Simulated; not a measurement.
Computed order of ionisation of iodine. At each step one electron was removed from each of the four highest sub-shells of the ion before, moves of one valence electron (up to charge 6) and the configuration listed by NIST were tried, and the lowest configuration was kept. Method: Dirac Kohn-Sham, relativistic LDA (MacDonald-Vosko exchange, VWN5 correlation), spin-unpolarised, spherical densities, finite nucleus; Fermi nuclear charge, rms radius of each element as measured or else 0.836 A^(1/3) + 0.57 fm; computed with a radial shooting solver on a logarithmic mesh with Libxc functionals. Sub-shells are occupied by j as written (lower j first in brackets).

species        lowest configuration found  NIST configuration  margin to the next tried (eV)  IE (eV)  NIST IE (eV)       kind
I        [Kr] 4d10 5s2 5p(1/2: 2, 3/2: 3)                same                              -   10.890        10.451       exp.
I+       [Kr] 4d10 5s2 5p(1/2: 2, 3/2: 2)                same                          1.169   19.546        19.131       exp.
I2+      [Kr] 4d10 5s2 5p(1/2: 2, 3/2: 1)                same                          1.318   28.986         29.57       exp.
I3+      [Kr] 4d10 5s2 5p(1/2: 2, 3/2: 0)                same                          1.475   40.695         40.36       exp.
I4+      [Kr] 4d10 5s2 5p(1/2: 1, 3/2: 0)                same                         11.700   51.620         51.52       exp.
I5+                         [Kr] 4d10 5s2                same                         12.268   75.794          74.4  semi-emp.
I6+                         [Kr] 4d10 5s1                same                         12.894   88.549          87.6  semi-emp.
I7+                             [Kr] 4d10                same                         45.980   150.79         150.8       exp.
I8+               [Kr] 4d(3/2: 4, 5/2: 5)                same                          1.894   174.53           171     theory
I9+               [Kr] 4d(3/2: 4, 5/2: 4)                same                          1.984   199.10           197     theory
I10+              [Kr] 4d(3/2: 4, 5/2: 3)                same                          2.075   224.48           221     theory
I11+              [Kr] 4d(3/2: 4, 5/2: 2)                same                          2.169   250.62           247     theory
I12+              [Kr] 4d(3/2: 4, 5/2: 1)                same                          2.264   277.50           279     theory
I13+              [Kr] 4d(3/2: 4, 5/2: 0)                same                          2.361   307.55           307     theory

Reference values: NIST Atomic Spectra Database (exp. = measured, semi-emp. = semi-empirical, theory = theoretical value adopted there). Spin polarisation and multiplet splitting are left out, so open shells lie too high by an amount that depends on their filling.

Beside tabulated values, note that spin-unpolarised runs miss the spin-polarisation part of the exchange energy of open shells.

Timing: 15 timed runs behind this needed 0.07 to 2.7 s of wall time each (median 0.09 s), on one thread (processor not recorded).
